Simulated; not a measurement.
A set of 12 reactions (redistribution), with CCSD(T)/CBS values in kJ/mol:

```json
{"reaction": "`C[Si](C)(F)[SeH]` + `[SiH3]C(Cl)[TeH]` → `C[Si](F)(Cl)[SeH]` + `CC([SiH3])[TeH]`", "ΔE": "-128.0"}
{"reaction": "`[F][SnH2][Br]` + `C[CH2][SbH][OH]` → `C[CH2][SnH2][F]` + `[OH][SbH][Br]`", "ΔE": "5.9"}
{"reaction": "`C[SiH2][SiH2]Br` + `OB1CC1Br` → `C[SiH2][SiH2]O` + `BrB1CC1Br`", "ΔE": "65.1"}
{"reaction": "`CBB(C)F` + `B[Si](O)(O)F` → `BB(C)F` + `B[Si](O)(F)OC`", "ΔE": "104.0"}
{"reaction": "`B[SiH2][GeH3]` + `C[SiH](F)N[SiH3]` → `C[SiH](F)[GeH3]` + `B[SiH2]N[SiH3]`", "ΔE": "49.0"}
{"reaction": "`[SiH3]B(Cl)Cl` + `[CH2]1[SiH2][SbH]1` → `ClBCl` + `[SiH3][SiH]1[CH2][SbH]1`", "ΔE": "-33.2"}
{"reaction": "`O[Si]1(Cl)CO1` + `[SnH3][SnH3]` → `O[Si]1([SnH3])CO1` + `[Cl][SnH3]`", "ΔE": "57.1"}
{"reaction": "`CO[SiH](Cl)O[SiH3]` + `FC[SiH2]I` → `CO[SiH](Cl)I` + `FC[SiH2]O[SiH3]`", "ΔE": "25.8"}
{"reaction": "`[AlH2][NH][SiH2][GeH3]` + `CC[SiH3]` → `[SiH3][SiH2][GeH3]` + `CC[NH][AlH2]`", "ΔE": "105.2"}
{"reaction": "`[AlH2][NH][SiH2][GeH3]` + `[CH3][In]([NH2])[Br]` → `[AlH2][NH][SiH2]Br` + `[CH3][In]([NH2])[GeH3]`", "ΔE": "-1.7"}
{"reaction": "`[NH2][GeH2][SiH2]F` + `C=C(Cl)O[SiH3]` → `[NH2][GeH2][SiH2]Cl` + `C=C(F)O[SiH3]`", "ΔE": "30.4"}
{"reaction": "`O[Si]1(Cl)CO1` + `[SiH3]O[SiH](S)Cl` → `[SiH3]O[Si]1(Cl)CO1` + `O[SiH](S)Cl`", "ΔE": "-0.3"}
```

Program: an electronic-structure code. Geometries: PBE0-D4/def2-TZVP. ΔE: electronic, gas phase. CCSD(T)/CBS is the MP2 limit (def2-TZVPP, def2-QZVPP) plus CCSD(T) − MP2 in def2-TZVPP, frozen cores. This one scheme is used for every species. Functionals use def2-TZVPP. B3LYP here is the variant with VWN-RPA as its local correlation; programs differ in this. Elements past krypton have def2 core potentials. For Br, Ge, I, In, Sb, Se, Sn, Te outer-core shells are correlated without core-valence functions, which leaves a few kJ/mol of doubt a bond. Scalar relativity is left out up to krypton. One conformer a species, not always the lowest.

**Question.** Give the mean, mean absolute and largest difference (level minus CCSD(T)/CBS, kJ/mol) for: PBE-D4, r2SCAN-D4, ωB97X-V, ωB97M-V, B2PLYP, PBE, r2SCAN, B3LYP, HF/def2-TZVPP, MP2/def2-TZVPP, SCS-MP2/def2-TZVPP, CCSD/def2-TZVPP, HF/def2-QZVPP, MP2/def2-QZVPP. (Best estimate.)

**Answer.** The program gave:
```json
{"level": "PBE-D4", "mean": "-2.7", "mean absolute": "5.9", "largest": "-21.8"}
{"level": "r2SCAN-D4", "mean": "-0.9", "mean absolute": "3.0", "largest": "-9.9"}
{"level": "ωB97X-V", "mean": "-1.8", "mean absolute": "3.7", "largest": "-11.3"}
{"level": "ωB97M-V", "mean": "-0.1", "mean absolute": "2.5", "largest": "-10.3"}
{"level": "B2PLYP", "mean": "-0.8", "mean absolute": "1.5", "largest": "-3.8"}
{"level": "PBE", "mean": "-2.9", "mean absolute": "6.0", "largest": "-22.6"}
{"level": "r2SCAN", "mean": "-0.9", "mean absolute": "3.1", "largest": "-10.1"}
{"level": "B3LYP", "mean": "-1.9", "mean absolute": "4.1", "largest": "-7.7"}
{"level": "HF/def2-TZVPP", "mean": "-1.3", "mean absolute": "7.5", "largest": "-18.7"}
{"level": "MP2/def2-TZVPP", "mean": "0.6", "mean absolute": "3.6", "largest": "7.6"}
{"level": "SCS-MP2/def2-TZVPP", "mean": "-0.4", "mean absolute": "2.5", "largest": "6.4"}
{"level": "CCSD/def2-TZVPP", "mean": "-0.6", "mean absolute": "2.0", "largest": "-6.1"}
{"level": "HF/def2-QZVPP", "mean": "-1.2", "mean absolute": "7.5", "largest": "-17.5"}
{"level": "MP2/def2-QZVPP", "mean": "0.9", "mean absolute": "3.8", "largest": "9.8"}
```

The largest T1 diagnostic in the set is 0.014, for `O[Si]1([SnH3])CO1` (customary mark 0.02).

CCSD(T)/CBS is a level of theory with its own doubt, and the functionals carry their triple-zeta basis error, so these figures describe this set and don't rank the functionals.

Wall times of runs on species here (4 to 13 atoms): PBE-D4/def2-TZVPP single point (46 runs), 0.95 to 11 s each on 2 to 4 threads, plus one NVIDIA H100 GPU for 3 of the runs; r2SCAN-D4/def2-TZVPP single point (46 runs), 1.6 to 28 s each on 2 to 4 threads, plus one NVIDIA H100 GPU for 3 of the runs; B97M-V/def2-TZVPP single point (29 runs), 2.6 to 20 s each on 2 to 4 threads, plus one NVIDIA H100 GPU for 2 of the runs; wB97M-V/def2-TZVPP single point (46 runs), 3.6 to 26 s each on 2 to 4 threads, plus one NVIDIA H100 GPU for 3 of the runs; PBE0-D4/def2-TZVP relaxation (46 runs), 5.5 s to 4.2 min each on 2 to 4 threads, plus one NVIDIA H100 GPU for 3 of the runs; PBE0-D4/def2-TZVP vibrational analysis (29 runs), 13 s to 5.4 min each on 2 to 4 threads, plus one NVIDIA H100 GPU for 2 of the runs. They ran on various AMD EPYC, Arm Neoverse and Intel Xeon processors (where recorded). Some hosts and some GPUs were shared, and the program was a development build.
